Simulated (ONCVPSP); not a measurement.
**Building the ONCV potential for Pr (Z = 59) (PBEsol, scalar-relativistic).**

ONCVPSP 4.0.1 was run on this input:

```
# ATOM AND REFERENCE CONFIGURATION
# atsym  z   nc   nv     iexc    psfile
  Pr 59.00   10    3  -116133      upf
#
#   n    l    f
    1    0    2.00
    2    0    2.00
    2    1    6.00
    3    0    2.00
    3    1    6.00
    3    2   10.00
    4    0    2.00
    4    1    6.00
    4    2   10.00
    5    0    2.00
    4    3    3.00
    5    1    6.00
    6    0    1.00
#
# PSEUDOPOTENTIAL AND OPTIMIZATION
# lmax
    3
#
#   l,   rc,      ep,       ncon, nbas, qcut
    0    3.35    0.00    3    6    1.60
    1    2.00    0.00    3    7    4.40
    2    3.15    0.28    3    6    2.90
    3    1.10    0.00    3    8   17.40
#
# LOCAL POTENTIAL
# lloc, lpopt,  rc(5),   dvloc0
    4    5    1.05    4.00
#
# VANDERBILT-KLEINMAN-BYLANDER PROJECTORs
# l, nproj, debl
    0    1    2.30
    1    1    3.50
    2    2    3.40
    3    2    2.40
#
# MODEL CORE CHARGE
# icmod, fcfact, rcfact
    3    4.00    1.60
#
# LOG DERIVATIVE ANALYSIS
# epsh1, epsh2, depsh
   -3.00    5.00    0.02
#
# OUTPUT GRID
# rlmax, drl
    6.00    0.01
#
# TEST CONFIGURATIONS
# ncnf
    4
# nvcnf
#   n    l    f
    3
    4    3    3.00
    5    1    6.00
    6    0    2.00
#
    3
    4    3    3.00
    5    1    6.00
    6    0    0.00
#
    3
    4    3    2.00
    5    1    6.00
    6    0    0.00
#
    3
    4    3    3.00
    5    1    6.00
    6    0    1.50
#
```

Command:

```bash
oncvpsp.x < Pr.dat > Pr.out
```

Output (shortened: citation, most of the input echo, consistency checks and plot data are left out):

```
ONCVPSP  (Optimized Norm-Conservinng Vanderbilt PSeudopotential)
scalar-relativistic version 4.0.1

#   n    l    f        energy (Ha)
    1    0    2.00    -1.5362914E+03
    2    0    2.00    -2.4734065E+02
    2    1    6.00    -2.2136148E+02
    3    0    2.00    -5.3518986E+01
    3    1    6.00    -4.5292030E+01
    3    2   10.00    -3.3737516E+01
    4    0    2.00    -1.0800104E+01
    4    1    6.00    -8.1123188E+00
    4    2   10.00    -4.2699566E+00
    5    0    2.00    -1.6510241E+00
    4    3    3.00    -2.6008210E-01
    5    1    6.00    -1.0047785E+00
    6    0    1.00    -2.9703740E-01

Reference configufation results
  iterations    32
  all-electron total energy (Ha)   -9.23368321D+03

Begin loop to  construct optimized pseudo wave functions
and semi-local pseudopoentials for all angular momenta

Calculating optimized projector #   1

 for l=   0

    Fraction of norm inside rc  0.309727
    Optimizing pswf for qcut=   1.59 a_B^-1,  ecut=   1.27 Ha
    Residual kinetic energy error=  2.45D-03 Ha

    Energy error per electron        Cutoff
         Ha          eV             Ha
         0.01000     0.27211        0.81
         0.00100     0.02721        1.93
         0.00010     0.00272        6.52
         0.00001     0.00027       10.36

Calculating optimized projector #   1

 for l=   1

    Fraction of norm inside rc  0.698188
    Optimizing pswf for qcut=   4.40 a_B^-1,  ecut=   9.66 Ha
    Residual kinetic energy error=  3.88D-04 Ha

    Energy error per electron        Cutoff
         Ha          eV             Ha
         0.01000     0.27211        3.81
         0.00100     0.02721        7.44
         0.00010     0.00272       33.83
         0.00001     0.00027       60.18

WARNING wellstate: localized bound state found for n= 5 l= 2
WARNING this state with energy -0.27032012
WARNING will be used for the first projector

   Wellstate for l =  2  n =  9
     eigenvalue =   3.1297
     asymptotic potential =   3.6297
     half-point radius =  5.5026

Calculating optimized projector #   1

 for l=   2

    Fraction of norm inside rc  0.654232
    Optimizing pswf for qcut=   2.90 a_B^-1,  ecut=   4.19 Ha
    Residual kinetic energy error=  2.45D-03 Ha

    Energy error per electron        Cutoff
         Ha          eV             Ha
         0.01000     0.27211        3.46
         0.00100     0.02721        6.25
         0.00010     0.00272       14.05
         0.00001     0.00027       27.28

Calculating optimized projector #   2

 for l=   2

    Fraction of norm inside rc  0.145999
    Optimizing pswf for qcut=   2.90 a_B^-1,  ecut=   4.19 Ha
    Residual kinetic energy error=  4.52D-01 Ha

    Energy error per electron        Cutoff
         Ha          eV             Ha
         0.01000     0.27211       24.80
         0.00100     0.02721       50.76
         0.00010     0.00272      104.84

   Wellstate for l =  3  n =  6
     eigenvalue =   2.1399
     asymptotic potential =   2.6399
     half-point radius =  3.3250

Calculating optimized projector #   1

 for l=   3

    Fraction of norm inside rc  0.581468
    Optimizing pswf for qcut=  17.39 a_B^-1,  ecut= 151.25 Ha
    Residual kinetic energy error=  4.80D-06 Ha

    Energy error per electron        Cutoff
         Ha          eV             Ha
         0.01000     0.27211       92.13
         0.00100     0.02721      108.37
         0.00010     0.00272      121.69
         0.00001     0.00027      134.56

Calculating optimized projector #   2

 for l=   3

    Fraction of norm inside rc  0.056533
    Optimizing pswf for qcut=  17.39 a_B^-1,  ecut= 151.25 Ha
    Residual kinetic energy error=  5.60D-08 Ha

    Energy error per electron        Cutoff
         Ha          eV             Ha
         0.01000     0.27211       84.64
         0.00100     0.02721      104.11
         0.00010     0.00272      119.46
         0.00001     0.00027      131.38

Construct Vanderbilt / Kleinmman-Bylander projectors

B matrix Hermiticity error, ll=   2
   1   2   -9.5460E-05

  Orthonormal projector coefficients  3.6548E+01  4.4278E+00

B matrix Hermiticity error, ll=   3
   1   2   -3.5484E-04

  Orthonormal projector coefficients -2.3556E+01 -6.2162E+00

Model core correction analysis
  based on d2Exc/dn_idn_j

d2excae - all-electron derivatives

   -1.667264D-02   -1.107165D-02   -2.915579D-03
   -1.107132D-02   -2.211585D-02   -3.991906D-03
   -2.913204D-03   -3.986306D-03   -4.124206D-02

d2excps - pseudofunction derivatives with no core correction

   -6.014108D-02   -2.013541D-02   -2.606503D-03
   -2.013687D-02   -2.708912D-02   -4.643705D-03
   -2.603699D-03   -4.637408D-03   -4.191780D-02

rms 2nd derivative error    1.520260E-02

rmatch, rhocmatch    1.2460    3.1730

Teter function model core charge with specified parameters

d2excps - pseudofunction derivatives with core correction

   -3.610625D-02   -1.316096D-02   -2.441044D-03
   -1.316101D-02   -1.969451D-02   -4.397737D-03
   -2.438305D-03   -4.391688D-03   -4.166096D-02

rms 2nd derivative error    6.609889E-03

Pseudoatom total energy  -32.283821

Diagnostic tests using Vanderbilt-Kleinman-Bylander pseudopotentials
  1 or more projectors used as specified by nproj input data

   l    rcore       rmatch      e in        delta e   norm test  slope test

   0   3.3633065   3.4654238  -0.2970374   0.0000054   1.0000112   0.9996223

   1   2.0106668   2.0717150  -1.0047785   0.0000512   0.9999828   1.0000826

   2   3.1680107   3.2641983  -0.2703201  -0.0000344   0.9994695   0.9991997
run_diag: lschvkbbe ERROR   2   5   2  60  3.12967989E+00  3.18908255E+00
   2   3.1680107   3.2641983   3.1296799   0.0594027   0.0459773   0.0522596

   3   1.1054574   1.1390215  -0.2600821   0.0000456   1.0001989   1.0000932
   3   1.1054574   1.1390215   2.1399179   0.0000020   1.0005233   1.0005233

 Testing for bound ghosts
   n   l    E NL Schr. Eq   E Basis Diag.   E Cutoff

       0                      -10.699852      6.64  WARNING - GHOST(-)
       0                       -1.828690      6.64  WARNING - GHOST(-)
   1   0       -0.297032       -0.296395      6.64

   2   1       -1.004727       -1.004585     38.24

   3   2       -0.270355       -0.269971     18.33

   4   3       -0.260037       -0.239722    317.62

 Testing for highly-localized positive-energy ghosts
       l    <radius>/rc     E Basis Diag.   E Cutoff

       1        0.351050       -0.475023     38.24  WARNING - GHOST(+)

       2        0.294026        2.985846     18.33  WARNING - GHOST(+)

       2        0.758748        3.509721     18.33  WARNING - GHOST(+)

       2        0.615941        8.196402     18.33  WARNING - GHOST(+)

       2        0.808622       15.694552     18.33  WARNING - GHOST(+)

       2        0.962870       38.212261     18.33  WARNING - GHOST(+)

Test configuration 0

   n   l     f        eae           eps        diff
   1   0  2.0000-1536.29135909
   2   0  2.0000 -247.34064582
   2   1  6.0000 -221.36148180
   3   0  2.0000  -53.51898586
   3   1  6.0000  -45.29203027
   3   2 10.0000  -33.73751595
   4   0  2.0000  -10.80010427
   4   1  6.0000   -8.11231875
   4   2 10.0000   -4.26995663
   5   0  2.0000   -1.65102412
   4   3  3.0000   -0.26008210   -0.26003652    4.56D-05
   5   1  6.0000   -1.00477846   -1.00472730    5.12D-05
   6   0  1.0000   -0.29703740   -0.29703202    5.38D-06

    Total energies and differences
      AE_ref= -9.23368321D+03  AE_tst= -9.23368321D+03  dif=  0.00D+00
      PS_ref= -3.22838213D+01  PS_tst= -3.22838213D+01  dif= -2.27D-13
      PSP excitation error=  2.27D-13

Test configuration 1

   n   l     f        eae           eps        diff
   1   0  2.0000-1536.07721342
   2   0  2.0000 -247.12758515
   2   1  6.0000 -221.14826682
   3   0  2.0000  -53.30742077
   3   1  6.0000  -45.08043258
   3   2 10.0000  -33.52577714
   4   0  2.0000  -10.58800770
   4   1  6.0000   -7.90000817
   4   2 10.0000   -4.05727209
   5   0  2.0000   -1.43506162
   4   3  3.0000   -0.04717095   -0.04951193   -2.34D-03
   5   1  6.0000   -0.78927855   -0.79076740   -1.49D-03
   6   0  2.0000   -0.12789163   -0.12793078   -3.91D-05

    Total energies and differences
      AE_ref= -9.23368321D+03  AE_tst= -9.23389474D+03  dif= -2.12D-01
      PS_ref= -3.22838213D+01  PS_tst= -3.24949092D+01  dif= -2.11D-01
      PSP excitation error= -4.40D-04

Test configuration 2

   n   l     f        eae           eps        diff
   1   0  2.0000-1536.54413516
   2   0  2.0000 -247.59180379
   2   1  6.0000 -221.61281985
   3   0  2.0000  -53.76820930
   3   1  6.0000  -45.54129135
   3   2 10.0000  -33.98695917
   4   0  2.0000  -11.04978049
   4   1  6.0000   -8.36221858
   4   2 10.0000   -4.52022790
   5   0  2.0000   -1.90365040
   4   3  3.0000   -0.50951712   -0.50472142    4.80D-03
   5   1  6.0000   -1.25515868   -1.25283952    2.32D-03

    Total energies and differences
      AE_ref= -9.23368321D+03  AE_tst= -9.23329613D+03  dif=  3.87D-01
      PS_ref= -3.22838213D+01  PS_tst= -3.18967690D+01  dif=  3.87D-01
      PSP excitation error=  2.79D-05

Test configuration 3

   n   l     f        eae           eps        diff
   1   0  2.0000-1537.17368017
   2   0  2.0000 -248.24511928
   2   1  6.0000 -222.26252223
   3   0  2.0000  -54.45455954
   3   1  6.0000  -46.22686433
   3   2 10.0000  -34.66960381
   4   0  2.0000  -11.71404181
   4   1  6.0000   -9.01968930
   4   2 10.0000   -5.16502057
   5   0  2.0000   -2.41192218
   4   3  2.0000   -1.09662235   -1.04836144    4.83D-02
   5   1  6.0000   -1.72867303   -1.71882711    9.85D-03

    Total energies and differences
      AE_ref= -9.23368321D+03  AE_tst= -9.23250164D+03  dif=  1.18D+00
      PS_ref= -3.22838213D+01  PS_tst= -3.11245595D+01  dif=  1.16D+00
      PSP excitation error=  2.23D-02

Test configuration 4

   n   l     f        eae           eps        diff
   1   0  2.0000-1536.17885247
   2   0  2.0000 -247.22877793
   2   1  6.0000 -221.24953416
   3   0  2.0000  -53.40792372
   3   1  6.0000  -45.18095143
   3   2 10.0000  -33.62636206
   4   0  2.0000  -10.68878982
   4   1  6.0000   -8.00089663
   4   2 10.0000   -4.15834902
   5   0  2.0000   -1.53787135
   4   3  3.0000   -0.14848694   -0.14994019   -1.45D-03
   5   1  6.0000   -0.89201879   -0.89287535   -8.57D-04
   6   0  1.5000   -0.21033811   -0.21037350   -3.54D-05

    Total energies and differences
      AE_ref= -9.23368321D+03  AE_tst= -9.23380997D+03  dif= -1.27D-01
      PS_ref= -3.22838213D+01  PS_tst= -3.24105477D+01  dif= -1.27D-01
      PSP excitation error= -3.10D-05
```

Note: ghosts flagged at negative energy: s at -291.2 eV, s at -49.8 eV, p at -12.9 eV; GHOST(+) flagged for d at 81.2 eV, d at 95.5 eV, d at 223.0 eV, d at 427.1 eV. A true bound ghost makes a file unfit for plane-wave use.

The run took about 4.8 s on one core of a shared server CPU.
